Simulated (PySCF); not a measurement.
Isomers of C7H8S. Method: TDDFT CAM-B3LYP/def2-SVPD, vertical, gas phase, core orbitals frozen in the response in PySCF 2.14.0, density-fitted response routines. Geometries: GFN2-xTB; one conformer of each isolated species. Triplets are in the Tamm–Dancoff approximation.

A. `CC#CC(S)C#CC`
B. `Cc1ccc(S)cc1`
C. `SCc1ccccc1`
D. `C1=CC=CC1=CSC`

Lowest singlet levels (six at most, fewer where fewer were computed) with oscillator strengths:

1. 361 nm (f 0.011); 295 nm (f 0.519); 228 nm (f 0.001); 208 nm (f 0.006); 199 nm (f 0.001); 198 nm (f 0.000); T1 2.34 eV
2. 245 nm (f 0.004); 209 nm (f 0.035); 206 nm (f 0.008); 202 nm (f 0.048); 192 nm (f 0.028); 190 nm (f 0.035); T1 4.46 eV
3. 235 nm (f 0.015); 229 nm (f 0.004); 213 nm (f 0.099); 203 nm (f 0.017); 190 nm (f 0.149); 188 nm (f 0.006); T1 4.05 eV
4. 252 nm (f 0.015); 243 nm (f 0.002); 227 nm (f 0.277); 211 nm (f 0.019); 193 nm (f 0.002); 189 nm (f 0.157); T1 3.84 eV

Problem. Which spectrum belongs to which structure?

Solution. 1 = D, 2 = A, 3 = C, 4 = B.
- A: S1 at 5.06 eV, HOMO→LUMO (75%); Löwdin shares by element: HOMO sulfur 66%, carbon 25% or more; LUMO sulfur 49%, carbon 27% or more (atoms not listed hold the other 24%); HOMO -8.18 and LUMO 0.69 eV.
- B: S1 at 4.92 eV, HOMO→LUMO (84%), HOMO-1→LUMO+1 (13%); Löwdin shares by element: HOMO sulfur 37%, carbon 36% or more (atoms not listed hold the other 27%); LUMO carbon 68% or more (atoms not listed hold the other 32%); HOMO -7.38 and LUMO 0.64 eV.
- C: S1 at 5.28 eV, HOMO→LUMO (41%), HOMO→LUMO+1 (14%), HOMO→LUMO+2 (11%); Löwdin shares by element: HOMO sulfur 52%, carbon 25% or more (atoms not listed hold the other 22%); LUMO carbon 44% or more, sulfur 16% (atoms not listed hold the other 40%); HOMO -8.00 and LUMO 0.48 eV.
- D: S1 at 3.44 eV, HOMO→LUMO (62%), HOMO-1→LUMO (38%); Löwdin shares by element: HOMO carbon 49% or more, sulfur 20% (atoms not listed hold the other 31%); LUMO carbon 50% or more, sulfur 11% (atoms not listed hold the other 40%); HOMO -7.35 and LUMO -0.80 eV; point group Cs, 1 of its 6 listed states under f = 0.0005.
A and B have S1 within 0.14 eV of each other; their strongest listed levels stand at 6.14 eV (f 0.048) and 5.45 eV (f 0.277).

Timing: 4 timed runs behind this (TDDFT CAM-B3LYP/def2-SVPD; inputs of 16 atoms) took 52 to 97 s of wall time each, on one thread of Arm Neoverse V1 (where recorded). Some hosts were shared, so the times are rough.
